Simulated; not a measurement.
Reactions of `CC(=O)OC(C)(C)C`.

Calculated with an electronic-structure code (gas phase, PBE0-D4/def2-TZVP geometries, no zero-point term in ΔE). CCSD(T)/CBS is the MP2 limit (def2-TZVPP, def2-QZVPP) plus CCSD(T) − MP2 in def2-TZVPP, frozen cores. This one scheme is used for every species. Functionals use def2-TZVPP. Triplets are unrestricted, without spin–orbit coupling. For Ga, Se outer-core shells are correlated without core-valence functions, which leaves a few kJ/mol of doubt a bond. Scalar relativity is left out up to krypton. One conformer a species, not always the lowest.

```json
{"reaction": "`CC(=O)OC(C)(C)C` → `COC(=O)C(C)(C)C`", "ωB97X-V (kJ/mol)": "21"}
{"reaction": "`CC(=O)OC(C)(C)C` + `[Cl][Ga]([Cl])[SeH]` → `C[Se][Ga]([Cl])[Cl]` + `CC(C)(C)OC=O`", "ωB97X-V (kJ/mol)": "36"}
{"reaction": "`CC(=O)OC(C)(C)C` + `CC(C)CO` → `CC(C)COC(C)(C)C` + acetic acid", "ωB97X-V (kJ/mol)": "-7"}
{"reaction": "`CC(=O)OC(C)(C)C` + benzene → `CC(=O)c1ccccc1` + tert-butanol", "ωB97X-V (kJ/mol)": "39"}
{"reaction": "`CC(=O)OC(C)(C)C` → acetic acid + isobutene", "ωB97X-V (kJ/mol)": "83"}
{"reaction": "`CC(=O)OC(C)(C)C` → `CC(C)(C)OC=O` + `[CH2]` (triplet)", "ωB97X-V (kJ/mol)": "475"}
{"reaction": "`CC(=O)OC(C)(C)C` + H₂ → `CC(=O)OC(C)C` + CH₄", "ωB97X-V (kJ/mol)": "-65"}
{"reaction": "`CC(=O)OC(C)(C)C` → butyl acetate", "ωB97X-V (kJ/mol)": "19"}
{"reaction": "`CC(=O)OC(C)(C)C` → `CC(=O)OC(C)C` + `[CH2]` (triplet)", "ωB97X-V (kJ/mol)": "450"}
{"reaction": "`CC(=O)OC(C)(C)C` + H₂ → `CC(C)(C)OC=O` + CH₄", "ωB97X-V (kJ/mol)": "-39"}
```

Give the CCSD(T)/CBS values in the same order. (Estimate.)

Computed: 21, 31, -6, 31, 72, 463, -62, 21, 441, -40 kJ/mol.

Largest T1 diagnostic: 0.015, for `CC(=O)O`.

Wall times of runs on species here (2 to 27 atoms): PBE0-D4/def2-TZVPP single point (17 runs), 0.05 to 8.5 s each on 2 to 4 threads, plus one NVIDIA H100 GPU for 7 of the runs; PBE0-D4/def2-TZVP vibrational analysis (7 runs), 0.15 s to 4.7 min each on 2 to 4 threads. They ran on various AMD EPYC, Arm Neoverse and Intel Xeon processors (where recorded). Some hosts and some GPUs were shared, and the program was a development build.
